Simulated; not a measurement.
The californium ion Cf+, configuration [Rn] 5f9.5 7s1 7p0.5 (fractional occupations, a model configuration). All-electron calculation, Dirac Kohn-Sham, PBE, spin-unpolarised, spherical densities, point nucleus; open shells fill j = l - 1/2 first. Program: a radial shooting solver on a logarithmic mesh with Libxc functionals.

Radial electron density D(r) = 4 pi r^2 rho(r):

r (bohr)   D(r) (e/bohr)
0.0008415          27.04
0.001168           40.06
0.001622           57.88
0.002251           80.77
0.003125           107.4
0.004338           133.9
0.006022           153.2
0.00836            157.8
0.01161            147.4
0.01611            137.1
0.02236            150.1
0.03105            182.8
0.0431             189.3
0.05983            160.8
0.08305            169.3
0.1153             187.9
0.16               135.5
0.2222             130.9
0.3084             127.7
0.4282             63.44
0.5991             47.99
0.8317             34.82
1.155              19.15
1.603              9.683
2.225              3.222
3.089             0.9706
4.288             0.3903
5.952            0.09759
8.262           0.009478
11.47          0.0002489

D(r) has 4 maxima, at r = 0.00772, 0.0382, 0.108, 0.263 bohr, and minima at 0.0165, 0.0675, 0.189 bohr, inside which lie 2.11, 10.82, 30.25 electrons.

The run behind this took 0.47 s on one thread (processor not recorded).
